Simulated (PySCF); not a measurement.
A geometry optimisation on `[F][Ga]1[CH]=CC[CH2]1`.

Method: PBE0-D3(BJ)/def2-SVP geometry optimisation, gas phase (PySCF 2.14.0). Start geometry: GFN2-xTB. The command runs a driver script over a list of jobs; the input below is this job's line of settings and its coordinates in Å.

Command:
```bash
OMP_NUM_THREADS=1 python probes_run.py task.json out
```

Input:
```
{"job": {"xc": "PBE0", "basis": "def2-SVP", "d3": "d3bj", "grid": 1, "shake": 0.01, "kind": "geom"}, "charge": 0, "multiplicity": 1}
F     -2.410090     2.242330    -1.023310
Ga    -1.147870     1.172730    -0.512250
C      0.792220     1.460690    -0.084350
C      1.290550     0.266720     0.262940
C      0.412250    -1.013040     0.295060
C     -1.046750    -0.854510    -0.122780
H      1.449890     2.338410    -0.086790
H      2.302070     0.093610     0.554520
H      0.475400    -1.376270     1.350260
H      0.924580    -1.738300    -0.317550
H     -1.740300    -1.169320     0.675880
H     -1.262260    -1.451320    -1.000650
```

Output:
```
step   0  E = -2179.78042818  max force = 0.040822
step   1  E = -2179.78136239  max force = 0.029589
step   2  E = -2179.78562405  max force = 0.013330
step   3  E = -2179.78694162  max force = 0.009857
step   4  E = -2179.78744984  max force = 0.003583
step   5  E = -2179.78749623  max force = 0.000766
step   6  E = -2179.78751067  max force = 0.000442
optimisation converged
```

Energies in Eh; «max force» is the largest Cartesian gradient component in Eh/bohr.

Q: How much energy does the optimisation release, in kcal/mol?

A: E(step 0) − E(last step) = 0.007082 Eh, which is 4.4 kcal/mol.

In short: final energy -2179.78751 Eh after 6 steps; dipole 2.79 D.

Q: How long does this job take on an Arm Neoverse V1 with one thread, shared host? And the peak memory of the process?

A: About 60 s, with 0.51 GiB resident at the peak, the Python interpreter and its libraries included.
Labels such as C1 count atoms from 1, the log's own numbers from 0.
